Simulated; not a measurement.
Effect of the nuclear size on the radium ion Ra+, [Rn] 7s1. Calculated with a radial shooting solver on a logarithmic mesh with Libxc functionals: Dirac Kohn-Sham, BLYP, spin-unpolarised, spherical densities, finite nucleus; Fermi nuclear charge, rms radius 5.7211 fm. The rms radius is varied about that value; shifts are against it.

rms radius (fm)  total energy shift (eV)  density at nucleus (e/bohr^3)  1s1/2 shift (meV)  2s1/2 shift (meV)  6s1/2 shift (meV)  6p1/2 shift (meV)  7s1/2 shift (meV)  7p1/2 (empty) shift (meV)
5.0346                             -55.4                      4.735e+06             -21700              -3510              -8.27              0.725             -0.910                      0.239
5.1662                             -45.1                      4.673e+06             -17700              -2850              -6.73              0.590             -0.740                      0.194
5.7211                                 0                      4.436e+06              0.000              0.000              0.000              0.000              0.000                      0.000
6.1616                              37.4                      4.271e+06              14600               2360               5.57             -0.487              0.613                     -0.161
6.4248                              60.3                       4.18e+06              23600               3810               9.00             -0.786              0.989                     -0.260

Slopes of the eigenvalues against <r^2> in GHz/fm^2, as finite differences over the two radii next to the reference (eigenvalue slopes, not the field-shift constants of lines): 1s1/2 693000, 2s1/2 112000, 6s1/2 264, 6p1/2 -23.1, 7s1/2 29.0, 7p1/2 (empty) -7.62.

Timing: 5 timed runs behind this took 0.15 to 0.16 s of wall time each (median 0.16 s), on one thread (processor not recorded).
